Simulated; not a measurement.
Ligand exchange: GaH2Cl + KOH → GaH2(OH) + KCl

Species: GaH2Cl `[Cl][GaH2]`, singlet; KOH `[OH][K]`, singlet; GaH2(OH), singlet; KCl, singlet. The partners trade Cl for OH: Ga–Cl and K–OH bonds give way to Ga–OH and K–Cl.

Shapes, held fixed at every level: PBE0-D4/def2-TZVP. Programs: an electronic-structure code. The zero-point and thermal change to 298 K, harmonic and unscaled (PBE0-D4/def2-TZVP), is +2.7 kJ/mol.

```
                level                   kind  ΔH(298 K) (kJ/mol)  less CCSD(T)/def2-TZVPP core time (sum over the molecules)
 r2SCAN-D4/def2-TZVPP               meta-GGA               -91.2                     +3.8                               20 s
  BHLYP-D4/def2-TZVPP          global hybrid               -95.3                     -0.3                              9.6 s
r2SCAN0-D4/def2-TZVPP          global hybrid               -94.6                     +0.4                               18 s
    B2PLYP/def2-TZVPP          double hybrid               -90.7                     +4.3                               17 s
        CCSD/def2-SVP  coupled cluster or CI               -95.2                     -0.2                                  –
      CCSD/def2-TZVPP  coupled cluster or CI               -96.8                     -1.8                                  –
   CCSD(T)/def2-TZVPP  coupled cluster or CI               -95.0                      0.0                               38 s
```

The highest level, CCSD(T)/def2-TZVPP, gives ΔH(298 K) = -95.0 kJ/mol; the levels span -96.8 to -90.7. The column of differences is taken from that level and isn't an error. No measured value is set beside it here. Relativity is left out for Ga. Outer-core shells of Ga, K are correlated, in sets that cover them unevenly. Core time is wall time times threads, on shared x86 and Arm servers, and rough.

Cost: 28 timed runs behind this (inputs of 2 to 5 atoms) needed 0.35 to 75 s of wall time each (median 1.5 s), on 2 to 4 threads of AMD EPYC 7R13 or Arm Neoverse V2 (where recorded). Among them: CCSD(T)/def2-SVP single point (4 runs), 0.35 to 1.7 s each; CCSD(T)/def2-TZVPP single point (4 runs), 1.1 to 14 s each; r2SCAN0-D4/def2-TZVPP single point (4 runs), 1.3 to 2.6 s each; PBE0-D4/def2-TZVP vibrational analysis (4 runs), 6 to 75 s each. This isn't a like-for-like benchmark. Some hosts were shared, so the times are rough. The program was a development build.
